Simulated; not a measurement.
A geometry optimisation was started from the structure below. [Cu(NH3)4]2+ (intended: bonds 4 Cu–N, 12 H–N), torsions set: N2-Cu1-N6-H7 = 60 deg, N2-Cu1-N14-H15 = -60 deg.

```xyz
17

Cu     0.0148     0.0175    -0.0236
N     -1.2325     1.6608    -0.0038
H     -0.7443     2.5524    -0.0958
H     -1.7563     1.7104     0.8719
H     -1.9109     1.6277    -0.7673
N     -1.6408    -1.2227    -0.0018
H     -2.2613    -1.0949    -0.8011
H     -2.2116    -1.0667     0.8297
H     -1.3711    -2.2060    -0.0056
N      1.2093    -1.6703     0.0138
H      1.0887    -2.2265    -0.8339
H      0.9823    -2.2691     0.8088
H      2.2063    -1.4682     0.0892
N      1.6759     1.2420    -0.0243
H      1.7150     1.8629    -0.8319
H      2.5540     0.7211    -0.0345
H      1.6822     1.8292     0.8104
```
Charge +2, spin multiplicity 2.

Where does a relaxation with PBE0-D3(BJ)/def2-TZVP, unrestricted take it?

After 22 energy evaluations the energy has fallen by 1.91 kcal/mol and the intended bonds are there. The end point (D2d): minimum. The set torsions now read 41, -41°.

Final geometry:
```xyz
17

Cu    -0.0001     0.0000     0.0000
N     -1.1930     1.6426     0.2622
H     -0.7165     2.4083     0.7372
H     -2.0171     1.4488     0.8298
H     -1.5430     2.0325    -0.6129
N     -1.6228    -1.2213    -0.2551
H     -2.3575    -0.7940    -0.8177
H     -2.0665    -1.4934     0.6220
H     -1.3937    -2.0919    -0.7331
N      1.2032    -1.5862     0.4752
H      1.5292    -2.1054    -0.3399
H      0.7419    -2.2697     1.0742
H      2.0425    -1.3102     0.9833
N      1.6125     1.1648    -0.4822
H      1.3686     1.9537    -1.0797
H      2.3319     0.6555    -0.9941
H      2.0800     1.5654     0.3309
```

At the end point <S²> = 0.75. The multiplicity was held at 2, as expected for d9 Cu(II) with its one unpaired electron; other spin states were not compared. Bonds are judged by distance (1.2 times the sum of covalent radii, 1.32 for bridging hydrogen, 1.5 where pieces are held stiffly; atoms across a flat four-ring of two O, N, S or halogen bridges, and doubly bridged s-block atoms, are not joined).
